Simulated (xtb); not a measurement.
xtb was given this input:
```
$ xtb mol.xyz --gfn 2 --opt vtight --json

# file mol.xyz
5

C      0.04162785    -0.01910370    -0.01432026
F      0.76790979     0.79237748     0.80314363
F     -0.75731111    -0.76311840     0.82467848
F     -0.78326012     0.78168718    -0.77966318
F      0.76973897    -0.77587672    -0.78425146
```

Question: Estimate the HOMO-LUMO gap that GFN2-xTB run with xtb returns for this input.

Answer: 18.02 eV

Question: Give the total energy at the end of the optimisation at the level GFN2-xTB.

Answer: -21.0786 Eh

Question: Estimate the dipole moment that GFN2-xTB returns for this input.

Answer: 0.00 D
